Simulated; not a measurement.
Reactions of `CC[SiH](F)[SiH3]`.

Program: an electronic-structure code. Geometries: PBE0-D4/def2-TZVP. ΔE: electronic, gas phase. CCSD(T)/CBS adds triple-zeta CCSD(T) − MP2 to the extrapolated MP2 energy (def2 sets, frozen cores). This one scheme is used for every species. DFT in def2-TZVPP. For Br, Ga outer-core shells are correlated without core-valence functions, which leaves a few kJ/mol of doubt a bond. Scalar relativity is left out up to krypton. Each species was taken in one conformer, which may not be the lowest.

| reaction | ωB97M-V (kJ/mol) |
| --- | --- |
| `CC[SiH](F)[SiH3]` + HCl → `F[SiH]([SiH3])Cl` + ethane | -108 |
| `CC[SiH](F)[SiH3]` + H₂ → `F[SiH2][SiH3]` + ethane | -19 |
| `CC[SiH](F)[SiH3]` + `[SiH3]Cl` → `F[SiH]([SiH3])[SiH2]Cl` + ethane | 6 |
| `CC[SiH](F)[SiH3]` + `[OH][GaH][Br]` → `[SiH3][O][GaH][Br]` + `CC[SiH2]F` | -107 |
| `CC[SiH](F)[SiH3]` + `OB(O)S` → `CCSB(O)O` + `F[SiH2][SiH3]` | 41 |
| `CC[SiH](F)[SiH3]` + `CO[SiH](N)O` → `CO[SiH](N)O[SiH3]` + `CC[SiH2]F` | -115 |
| `CC[SiH](F)[SiH3]` + `CNB[SiH3]` → `CN([SiH3])B[SiH3]` + `CC[SiH2]F` | -37 |
| `CC[SiH](F)[SiH3]` + HCl → `[SiH3]Cl` + `CC[SiH2]F` | -103 |
| `CC[SiH](F)[SiH3]` + `CB(O)F` → `CCOB(C)F` + `F[SiH2][SiH3]` | 80 |
| `CC[SiH](F)[SiH3]` + `CSS` → `CSS[SiH3]` + `CC[SiH2]F` | -67 |

Task: Give the CCSD(T)/CBS values in the same order. (An estimate is asked.)

Result: the program gave: -107, -20, 2, -106, 38, -113, -36, -99, 80, -66 kJ/mol.

Largest T1 diagnostic: 0.014, for `CNB[SiH3]`.

Wall times of runs on species here (2 to 15 atoms): PBE0-D4/def2-TZVPP single point (21 runs), 0.05 to 7.5 s each on 2 to 4 threads, plus one NVIDIA H100 GPU for 3 of the runs; PBE0-D4/def2-TZVP vibrational analysis (16 runs), 0.15 s to 4.4 min each on 2 to 4 threads, plus one NVIDIA H100 GPU for one of the runs. They ran on various AMD EPYC, Arm Neoverse and Intel Xeon processors (where recorded). Some hosts and some GPUs were shared, and the program was a development build.
